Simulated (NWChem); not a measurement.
AlNH$_{6}$; SMILES of its parts N.[AlH3]

```xyz
8

Al     0.0000     0.0000    -0.8114
H      1.1200     1.1200    -1.0698
H      0.4099    -1.5299    -1.0698
H     -1.5299     0.4099    -1.0698
N      0.0000     0.0000     1.2784
H     -0.6726    -0.6726     1.6476
H     -0.2462     0.9188     1.6476
H      0.9188    -0.2462     1.6476
```
Atoms are numbered in this order, from 1.

Structure relaxed at the B3LYP/6-31G* (spherical d) level.

Task: List the 4 lowest vertical singlet excitations from PBE/def2-TZVP, TDA (NWChem).

Result: 
```json
[
 {"state": "S1", "energy (eV)": "5.01", "oscillator strength": "0.002", "leading excitation (squared amplitude)": "HOMO → LUMO (1.00)"},
 {"state": "S2", "energy (eV)": "5.01", "oscillator strength": "0.002", "leading excitation (squared amplitude)": "HOMO−1 → LUMO (1.00)"},
 {"state": "S3", "energy (eV)": "7.00", "oscillator strength": "0.066", "leading excitation (squared amplitude)": "HOMO−2 → LUMO (0.39)"},
 {"state": "S4", "energy (eV)": "7.00", "oscillator strength": "0.003", "leading excitation (squared amplitude)": "HOMO−1 → LUMO+1 (0.40)"}
]
```
